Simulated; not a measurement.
Reactions of C₃H₉BSi (`BC[SiH]1CC1`).

Computed with an electronic-structure code on PBE0-D4/def2-TZVP structures; ΔE is electronic, products minus reactants. CCSD(T)/CBS is the MP2 limit (def2-TZVPP, def2-QZVPP) plus CCSD(T) − MP2 in def2-TZVPP, frozen cores. This one scheme is used for every species. Functionals use def2-TZVPP. B3LYP here is the variant with VWN-RPA as its local correlation; programs differ in this. For Ge outer-core shells are correlated without core-valence functions, which leaves a few kJ/mol of doubt a bond. Scalar relativity is left out up to krypton. One conformer a species, not always the lowest.

```csv
reaction,MP2/CBS(def2) (kJ/mol),B3LYP-D4 (kJ/mol),B2PLYP (kJ/mol)
`BC[SiH]1CC1` + `C[SiH3]` → `[SiH3]C[SiH]1CC1` + `BC`,15,14,13
`BC[SiH]1CC1` + `BN([SiH3])CC` → `BN(B)CC` + `[SiH3]C[SiH]1CC1`,-46,-47,-50
`BC[SiH]1CC1` + `[F][GeH3]` → `B[CH2][GeH2][F]` + `C1C[SiH2]1`,6,8,3
`BC[SiH]1CC1` + `CCN[SiH3]` → `BNCC` + `[SiH3]C[SiH]1CC1`,-91,-95,-96
```

(1) Give the CCSD(T)/CBS values in the same order. (Best estimate.)

Largest T1 diagnostic: 0.012, for `BC[SiH]1CC1`.

Results:

(1) Computed: 14, -47, 4, -94 kJ/mol.

Wall-clock times of runs on species here (5 to 15 atoms): PBE0-D4/def2-TZVPP single point (11 runs), 0.7 to 10 s each; PBE0-D4/def2-TZVP vibrational analysis (9 runs), 18 s to 7.2 min each. They ran on 2 to 4 threads of various AMD EPYC, Arm Neoverse and Intel Xeon processors (where recorded). Some hosts were shared with other jobs. The program was a development build.
